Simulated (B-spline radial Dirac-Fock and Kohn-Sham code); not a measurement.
# Ionisation of each subshell: Ac⁶³⁺

System: the Ac⁶³⁺ ion in the configuration 1s2 2s2 2p6 3s2 3p6 3d8; nuclear rms radius 5.6697 fm (A = 227).

Level of theory: Dirac-Fock ΔSCF + Breit + QED; a B-spline atomic structure program. No correlation. Energies are counted from the vacuum level.

All terms are in eV, carry their sign (relaxation lowers the binding energy) and add up to the binding energy; ⟨r⟩ is the mean radius of the orbital in the initial state.

| subshell | −ε (Koopmans) | relaxation | Gaunt | retardation | QED | binding energy | ⟨r⟩ (bohr) |
| --- | --- | --- | --- | --- | --- | --- | --- |
| 1s | 111748.3 | -53.17 | -470.55 | 44.57 | -227.98 | 111041.2 | 0.014 |
| 2s | 24125.5 | -17.76 | -57.50 | 4.37 | -37.35 | 24017.3 | 0.059 |
| 2p1/2 | 23387.6 | -22.17 | -95.92 | 9.13 | -2.58 | 23276.1 | 0.048 |
| 2p3/2 | 20107.6 | -17.87 | -61.96 | 14.26 | -4.91 | 20037.1 | 0.058 |
| 3s | 8866.4 | -2.65 | -13.34 | 1.17 | -9.44 | 8842.2 | 0.150 |
| 3p1/2 | 8547.0 | -3.33 | -21.64 | 1.95 | -1.05 | 8522.9 | 0.141 |
| 3p3/2 | 7738.4 | -2.48 | -13.99 | 3.41 | -1.53 | 7723.9 | 0.157 |
| 3d | 7174.4 | -3.48 | -8.68 | 1.28 | 0.20 | 7163.7 | 0.139 |

For the deepest level, K (1s), the Breit terms make up -0.384 % of the binding energy, QED -0.205 % and orbital relaxation -0.048 %.

Spin-orbit splittings: 2p 3239.0 eV, 3p 799.0 eV.

Going to the tabulated ground configuration of the next ion removes an electron from M4,5 (3d), computed at 7163.7 eV. NIST lists 7088 ± 19 eV as the ionisation energy of this species (theoretical), -75.69 eV from the computed value. Where a p, d or f shell is open in either ion the computed value averages over both j values and all terms, while the table refers to the lowest levels; that difference holds spin-orbit splitting (largest in heavy or highly charged ions), term energies where several electrons share open shells, and correlation, and it can reach 10 % or more.
